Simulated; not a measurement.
The bohrium ion Bh29+, 78 electrons, occupied as [Kr] 4d10 4f14 5s2 5p(1/2: 2, 3/2: 3) 5d10 5f(5/2: 1, 7/2: 0) (not the ground configuration). All-electron calculation, Dirac Kohn-Sham, PBE, spin-unpolarised, spherical densities, finite nucleus; Fermi nuclear charge, rms radius 5.97 fm (estimated from 0.836 A^(1/3) + 0.57 fm). Program: a radial shooting solver on a logarithmic mesh with Libxc functionals.

Unscreened Slater integrals over Kohn-Sham orbitals (cm^-1). Large and small components are both included. Empty in this configuration: 5f7/2.

\begin{tabular}{lr}
integral & value \\ \hline
F0(5f5/2,5f5/2) & 310750 \\
F2(5f5/2,5f5/2) & 161560 \\
F4(5f5/2,5f5/2) & 110300 \\
F0(5f5/2,5d5/2) & 319270 \\
F2(5f5/2,5d5/2) & 166310 \\
F4(5f5/2,5d5/2) & 113830 \\
G1(5f5/2,5d5/2) & 205170 \\
G3(5f5/2,5d5/2) & 132370 \\
G5(5f5/2,5d5/2) & 96938 \\
F0(5f5/2,5d3/2) & 323700 \\
F2(5f5/2,5d3/2) & 167790 \\
G1(5f5/2,5d3/2) & 208200 \\
G3(5f5/2,5d3/2) & 133570 \\
F0(5f5/2,5p3/2) & 328820 \\
F2(5f5/2,5p3/2) & 170310 \\
G2(5f5/2,5p3/2) & 160770 \\
G4(5f5/2,5p3/2) & 112550 \\
F0(5f5/2,5f7/2) & 308850 \\
F2(5f5/2,5f7/2) & 160630 \\
F4(5f5/2,5f7/2) & 109670 \\
G2(5f5/2,5f7/2) & 160060 \\
G4(5f5/2,5f7/2) & 109340 \\
G6(5f5/2,5f7/2) & 82549 \\
F0(5d5/2,5d5/2) & 329220 \\
F2(5d5/2,5d5/2) & 174190 \\
F4(5d5/2,5d5/2) & 120580 \\
F0(5d5/2,5d3/2) & 334120 \\
F2(5d5/2,5d3/2) & 176360 \\
G2(5d5/2,5d3/2) & 175270 \\
G4(5d5/2,5d3/2) & 121380 \\
F0(5d5/2,5p3/2) & 339770 \\
F2(5d5/2,5p3/2) & 179850 \\
G1(5d5/2,5p3/2) & 227870 \\
G3(5d5/2,5p3/2) & 145510 \\
F0(5d5/2,5f7/2) & 317180 \\
F2(5d5/2,5f7/2) & 165100 \\
F4(5d5/2,5f7/2) & 112970 \\
G1(5d5/2,5f7/2) & 204380 \\
G3(5d5/2,5f7/2) & 131640 \\
G5(5d5/2,5f7/2) & 96369 \\
F0(5d3/2,5d3/2) & 339360 \\
F2(5d3/2,5d3/2) & 179230 \\
F0(5d3/2,5p3/2) & 345350 \\
F2(5d3/2,5p3/2) & 183340 \\
G1(5d3/2,5p3/2) & 232540 \\
G3(5d3/2,5p3/2) & 148870 \\
F0(5d3/2,5f7/2) & 321480 \\
F2(5d3/2,5f7/2) & 166340 \\
G3(5d3/2,5f7/2) & 131870 \\
G5(5d3/2,5f7/2) & 96387 \\
F0(5p3/2,5p3/2) & 351910 \\
F2(5p3/2,5p3/2) & 188770 \\
F0(5p3/2,5f7/2) & 326470 \\
F2(5p3/2,5f7/2) & 168610 \\
G2(5p3/2,5f7/2) & 158870 \\
G4(5p3/2,5f7/2) & 111130 \\
F0(5f7/2,5f7/2) & 306990 \\
F2(5f7/2,5f7/2) & 159790 \\
F4(5f7/2,5f7/2) & 109140 \\
F6(5f7/2,5f7/2) & 82409 \\
\end{tabular}

Cost: the calculation behind this took 0.14 s of wall time on one thread (processor not recorded).
